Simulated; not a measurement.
Results of a calculation; reference values are marked as such.
All-electron atom: the zirconium ion Zr+ in [Kr] 4d2 5s1 (the NIST ground configuration). Code: a radial shooting solver on a logarithmic mesh with Libxc functionals. Model: scalar-relativistic Kohn-Sham, BLYP, spin-polarised, spherical densities, finite nucleus; open shells are filled with parallel spins first (spin-orbit coupling, left out, can overturn this in heavy ions); Fermi nuclear charge, rms radius 4.2694 fm.

Normalised radial functions P(r) = r R(r), r in bohr:

r,4p up
0.005294,0.0078
0.008154,0.0169
0.01256,0.0356
0.01935,0.0718
0.0298,0.1346
0.0459,0.2244
0.07071,0.3047
0.1089,0.2732
0.1664,0.0182
0.2563,-0.3776
0.3949,-0.4469
0.6082,0.1350
0.9369,0.8417
1.443,0.8805
2.223,0.4058
3.424,0.0797
5.274,0.0048
8.124,0.0001

4p up: eigenvalue -39.346 eV, 2 radial nodes at r = 0.170, 0.565 bohr, <r> = 1.37 bohr, 90 % of the charge inside 2.04 bohr.

Time and hardware: the calculation behind this took 0.3 s on one thread (processor not recorded).
